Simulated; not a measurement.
`BOC(F)Cl` + `FC([SiH3])S` → `BSC(F)[SiH3]` + `OC(F)Cl`  (ligand exchange at a B–O bond)

Calculated with an electronic-structure code (gas phase, PBE0-D4/def2-TZVP geometries, no zero-point term in ΔE). CCSD(T)/CBS is the MP2 limit (def2-TZVPP, def2-QZVPP) plus CCSD(T) − MP2 in def2-TZVPP, frozen cores. Functionals use def2-TZVPP. HSE06 is defined as in plane-wave codes. Each species was taken in one conformer, which may not be the lowest.

```json
{"level": "HSE06", "ΔE (eV)": "0.23"}
{"level": "BHLYP", "ΔE (eV)": "0.38"}
{"level": "LC-ωPBE", "ΔE (eV)": "0.31"}
{"level": "RPA@PBE/def2-TZVPP", "ΔE (eV)": "0.36"}
```

(1) What does CCSD(T)/CBS give? (Best estimate.)

Largest T1 diagnostic among the species: 0.014.

Answers

(1) The calculation gave: +0.31 eV. The listed levels differ from it by -0.08, 0.07, 0.00, 0.05 eV.

In def2-TZVPP, CCSD(T) changes the Hartree–Fock value by −0.12 eV (the triples alone add −0.03 eV) and MP2 changes it by −0.15 eV. From PBE to PBE0 (25 % exact exchange), in def2-TZVPP and without D4, ΔE moves by +0.04 eV.

CCSD(T)/CBS has its own doubt, a few kJ/mol and more with outer-core shells, so smaller differences from it don't rank the levels.

Wall times of runs on species here (6 to 11 atoms): PBE0-D4/def2-TZVPP single point (4 runs), 1.7 to 4 s each; PBE0-D4/def2-TZVP vibrational analysis (4 runs), 47 s to 2.7 min each. They ran on 2 to 4 threads of Arm Neoverse V1 or Arm Neoverse V2 (where recorded). Some hosts were shared, and the program was a development build.
